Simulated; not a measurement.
Isolated molecules relaxed with PBE0-D4/def2-TZVP; ΔE leaves out vibrations. CCSD(T)/CBS is the MP2 limit (def2-TZVPP, def2-QZVPP) plus CCSD(T) − MP2 in def2-TZVPP, frozen cores. DFT in def2-TZVPP. B3LYP here is the variant with VWN-RPA as its local correlation; programs differ in this. For Br outer-core shells are correlated without core-valence functions, which leaves a few kJ/mol of doubt a bond. Scalar relativity is left out up to krypton. One conformer a species, not always the lowest.

Consider the redistribution: `[ZnH][O][SiH2]Br` + `BN=CO` → `O/C=[N]/[ZnH]` + `BO[SiH2]Br`.

`[ZnH][O][SiH2]Br`:

Cartesian coordinates in Å:
```
Zn 0.197 -0.425 -1.891
O -0.262 -0.950 -0.237
Si -0.215 -0.067 1.102
Br 0.536 1.988 0.544
H 0.553 -0.101 -3.324
H -1.552 0.142 1.703
H 0.743 -0.587 2.104
```

`BN=CO`:

Cartesian coordinates in Å:
```
B 0.417 -0.614 -1.358
N 0.168 -0.219 -0.079
C -0.034 0.111 1.097
O -0.815 1.129 1.496
H -0.302 -1.426 -1.870
H 1.343 -0.134 -1.949
H 0.406 -0.397 1.954
H -1.184 1.551 0.709
```

`O/C=[N]/[ZnH]`:

```xyz
7

O     0.187   -1.745    1.103
C     0.026   -0.859    0.098
N     0.034    0.379    0.264
Zn   -0.151    1.794   -0.859
H     0.299   -1.215    1.907
H    -0.105   -1.422   -0.834
H    -0.290    3.068   -1.680
```

`BO[SiH2]Br`:

Z-matrix (Å, degrees):
```
Si
O 1 1.647
Br 1 2.208 2 109.3
H 1 1.479 2 110.4 3 118.8
H 1 1.475 2 107.6 3 -117.4
B 2 1.353 1 130.6 3 -96.6
H 6 1.203 2 119.8 1 -1.7
H 6 1.197 2 117.9 1 178.7
```

| level | ΔE (kcal/mol) |
| --- | --- |
| ωB97M-V | 8.2 |
| revPBE | 9.6 |
| PBE0 | 9.5 |
| B3LYP | 8.7 |
| LC-ωPBE | 8.4 |
| HF/def2-SVP | 8.5 |
| CCSD/def2-TZVPP | 7.2 |
| HF/def2-QZVPP | 6.1 |

Task: What does CCSD(T)/CBS give? (Estimate.)

Result: the program gave: +8.2 kcal/mol. The listed levels differ from it by 0.0, 1.4, 1.3, 0.5, 0.2, 0.3, -1.0, -2.1 kcal/mol.

Largest T1 diagnostic among the species: 0.017.

In def2-TZVPP, CCSD(T) changes the Hartree–Fock value by +1.5 kcal/mol (the triples alone add +0.2 kcal/mol) and MP2 changes it by +0.8 kcal/mol. From PBE to PBE0 (25 % exact exchange), in def2-TZVPP and without D4, ΔE moves by −0.7 kcal/mol.

CCSD(T)/CBS has its own doubt, a few kJ/mol and more with outer-core shells, so smaller differences from it don't rank the levels.

Wall-clock times of runs on species here (7 to 8 atoms): LC-wPBE/def2-TZVPP single point (4 runs), 1.8 to 3.3 s each; CCSD(T)/def2-SVP single point (2 runs), 3.4 to 3.5 s each; B97M-V/def2-TZVPP single point (4 runs), 4.6 to 11 s each; MP2/def2-QZVPP single point (2 runs), 15 to 22 s each; PBE0-D4/def2-TZVP relaxation (4 runs), 27 to 42 s each; PBE0-D4/def2-TZVP vibrational analysis (4 runs), 69 s to 2.1 min each. They ran on 2 to 4 threads of various Arm Neoverse and Intel Xeon processors. The hosts were shared with other jobs. The program was a development build.
